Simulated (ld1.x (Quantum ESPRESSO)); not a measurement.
**Scattering properties, ultrasoft potential for Fe**

iron, ultrasoft, made with ld1.x (Quantum ESPRESSO) 7.5 (LDA (PZ), scalar-relativistic). Core [Ne], reference 3s2 3p6 3d5 4s0 4p0 (charge +3). Waves: 3s (bound): rcut 1.05, rcutus 1.25 bohr; 4s (bound, empty): rcut 1.05, rcutus 1.25 bohr; 3p (bound): rcut 1.30, rcutus 1.50 bohr; 4p (bound, empty): rcut 1.30, rcutus 1.50 bohr; 3d (bound): rcut 1.30, rcutus 1.65 bohr; 3d channel at -2.85 Ry: rcut 1.30, rcutus 1.65 bohr. Local part: all-electron potential smoothed inside 1.10 bohr (lloc = -1). Core correction: a·sin(br)/r model core inside 1.05 bohr. Augmentation charge: PSQ, radius 1.20 bohr.

The phase is arctan(r·u′/u) with u = r·R(r), unwrapped; energies in Ry, scanned from -12 to 5 Ry. A pole is an energy at which the radial function vanishes at the test radius. The pseudo phase is shifted by a multiple of π to meet the all-electron one at the reference energy, and phase errors are pseudo minus all-electron; the curves can meet again beyond the range given. Levels narrower than the energy grid can be missing from the lists of poles.

| channel | radius (bohr) | reference energy (Ry) | poles, all-electron | poles, pseudo | unbroken range about the reference energy with phases within 0.05 rad | phase error 1 Ry above the reference energy (rad) |
| --- | --- | --- | --- | --- | --- | --- |
| s | 1.80 | -2.30 | -9.45, 4.57 | -9.45, 4.62 | the whole range | +0.000 |
| p | 1.80 | -1.77 | -6.87 | -6.85, -4.32, 3.42 | -3.5 to -0.9 | -0.065 |
| d | 1.80 | -3.20 | -2.66 | -2.66 | below 1.9 | -0.000 |

The ghost test of this file was not conclusive. Its overlap operator is not positive definite in a basis up to 400 Ry (lowest eigenvalue p -2.44), so the file is unfit for use: the generalised eigenproblem breaks down once the basis is large enough, and its test numbers describe a broken file.

Phases in the d channel:

```tsv
E (Ry)	all-electron	pseudo
-12.00	1.392	1.392
-11.76	1.390	1.390
-11.52	1.387	1.387
-11.28	1.385	1.385
-11.04	1.382	1.382
-10.80	1.379	1.379
-10.56	1.377	1.377
-10.32	1.374	1.374
-10.08	1.371	1.371
-9.84	1.367	1.367
-9.60	1.364	1.364
-9.36	1.360	1.360
-9.12	1.356	1.356
-8.88	1.352	1.352
-8.64	1.348	1.348
-8.40	1.343	1.343
-8.16	1.338	1.338
-7.92	1.333	1.333
-7.68	1.327	1.327
-7.44	1.320	1.320
-7.20	1.313	1.313
-6.96	1.306	1.306
-6.72	1.297	1.298
-6.48	1.288	1.288
-6.24	1.277	1.278
-6.00	1.265	1.265
-5.76	1.251	1.251
-5.52	1.235	1.235
-5.28	1.215	1.215
-5.04	1.190	1.190
-4.80	1.157	1.157
-4.56	1.113	1.113
-4.32	1.048	1.048
-4.08	0.941	0.941
-3.84	0.735	0.734
-3.60	0.239	0.239
-3.36	-0.673	-0.674
-3.12	-1.230	-1.230
-2.88	-1.461	-1.461
-2.64	-1.579	-1.579
-2.40	-1.654	-1.654
-2.16	-1.707	-1.707
-1.92	-1.749	-1.749
-1.68	-1.786	-1.786
-1.44	-1.820	-1.820
-1.20	-1.853	-1.853
-0.96	-1.887	-1.887
-0.72	-1.923	-1.923
-0.48	-1.962	-1.962
-0.24	-2.007	-2.006
0.00	-2.059	-2.058
0.24	-2.121	-2.119
0.48	-2.199	-2.194
0.72	-2.296	-2.289
0.96	-2.422	-2.410
1.20	-2.586	-2.567
1.44	-2.798	-2.769
1.68	-3.055	-3.014
1.92	-3.335	-3.284
2.16	-3.598	-3.545
2.40	-3.818	-3.768
2.64	-3.990	-3.944
2.88	-4.120	-4.080
3.12	-4.221	-4.184
3.36	-4.299	-4.266
3.60	-4.361	-4.331
3.84	-4.411	-4.383
4.08	-4.453	-4.427
4.32	-4.488	-4.463
4.56	-4.518	-4.494
4.80	-4.544	-4.520
```

The run behind this needed 4.7 s on one thread (processor not recorded).
